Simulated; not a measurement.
Exchange energies: the exact (Fock) value of the Kohn-Sham orbitals and density-functional approximations, in hartree. Species: In+ [Kr] 4d10 5s2; Sb [Kr] 4d10 5s2 5p3; I2+ [Kr] 4d10 5s2 5p3; N4+ [He] 2s1. Method: non-relativistic Kohn-Sham, exchange-only PBE, spin-polarised, spherical densities, point nucleus; computed with a radial shooting solver on a logarithmic mesh with Libxc functionals. Every spin shell is full or empty, so the densities are truly spherical. Functionals are evaluated on that one density, not self-consistently.

functional,In+,Sb,I2+,N4+
exact,-153.496,-163.701,-173.344,-4.66343
LDA,-146.02,-155.81,-165.09,-4.0439
B88,-153.57,-163.73,-173.36,-4.6486
revPBE,-153.10,-163.22,-172.82,-4.6644
PW86,-153.26,-163.37,-172.95,-4.6836
AM05,-146.54,-156.34,-165.64,-4.1796
EV93,-153.10,-163.18,-172.76,-4.8660
TPSS,-153.10,-163.21,-172.79,-4.6805
SCAN,-153.79,-163.97,-173.60,-4.6574

Timing: 4 timed runs behind this needed 0.12 to 0.33 s of wall time each, on one thread (processor not recorded).
